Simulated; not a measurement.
Isoelectronic series with 16 electrons, all held in the configuration [Ne] 3s2 3p4, which need not be the ground one along the series. Method: scalar-relativistic Kohn-Sham, LDA (Slater exchange, Perdew-Wang correlation), spin-unpolarised, spherical densities, point nucleus; computed with a radial shooting solver on a logarithmic mesh with Libxc functionals. Total energies (hartree) and mean radii <r> (bohr) (* marks an orbital that is empty in some or all of the ions):

\begin{tabular}{lrrrrrr}
ion & E (hartree) & 4p* & 4s* & 3d* & 3p & 3s \\ \hline
U76+ & -20540.9408 & 0.2679 & 0.2610 & 0.1249 & 0.1402 & 0.1389 \\
Np77+ & -21069.0519 & 0.2643 & 0.2571 & 0.1233 & 0.1384 & 0.1367 \\
Pu78+ & -21606.8370 & 0.2608 & 0.2533 & 0.1218 & 0.1365 & 0.1346 \\
Am79+ & -22154.5160 & 0.2574 & 0.2496 & 0.1203 & 0.1347 & 0.1326 \\
Cm80+ & -22712.3212 & 0.2541 & 0.2459 & 0.1188 & 0.1330 & 0.1306 \\
Bk81+ & -23280.4978 & 0.2508 & 0.2423 & 0.1173 & 0.1313 & 0.1286 \\
Cf82+ & -23859.3059 & 0.2476 & 0.2388 & 0.1159 & 0.1296 & 0.1266 \\
Es83+ & -24449.0209 & 0.2445 & 0.2353 & 0.1145 & 0.1279 & 0.1247 \\
Fm84+ & -25049.9356 & 0.2414 & 0.2319 & 0.1132 & 0.1263 & 0.1228 \\
Md85+ & -25662.3611 & 0.2384 & 0.2286 & 0.1119 & 0.1248 & 0.1209 \\
No86+ & -26286.6292 & 0.2355 & 0.2253 & 0.1106 & 0.1232 & 0.1191 \\
Lr87+ & -26923.0940 & 0.2326 & 0.2220 & 0.1093 & 0.1217 & 0.1173 \\
Rf88+ & -27572.1343 & 0.2298 & 0.2188 & 0.1081 & 0.1202 & 0.1155 \\
Db89+ & -28234.1560 & 0.2270 & 0.2157 & 0.1068 & 0.1187 & 0.1137 \\
Sg90+ & -28909.5953 & 0.2243 & 0.2126 & 0.1057 & 0.1173 & 0.1120 \\
Bh91+ & -29598.9217 & 0.2217 & 0.2096 & 0.1045 & 0.1159 & 0.1103 \\
Hs92+ & -30302.6424 & 0.2191 & 0.2065 & 0.1033 & 0.1145 & 0.1086 \\
Mt93+ & -31021.3061 & 0.2165 & 0.2036 & 0.1022 & 0.1132 & 0.1069 \\
Ds94+ & -31755.5084 & 0.2140 & 0.2006 & 0.1011 & 0.1119 & 0.1052 \\
Rg95+ & -32505.8981 & 0.2116 & 0.1977 & 0.1000 & 0.1106 & 0.1036 \\
Cn96+ & -33273.1840 & 0.2091 & 0.1949 & 0.09898 & 0.1093 & 0.1020 \\
Fl98+ & -34861.6308 & 0.2045 & 0.1892 & 0.09693 & 0.1068 & 0.09874 \\
Mc99+ & -35684.5928 & 0.2022 & 0.1864 & 0.09593 & 0.1056 & 0.09716 \\
\end{tabular}

Cost: 23 timed runs behind this took 0.08 to 0.09 s of wall time each (median 0.09 s), on one thread (processor not recorded).
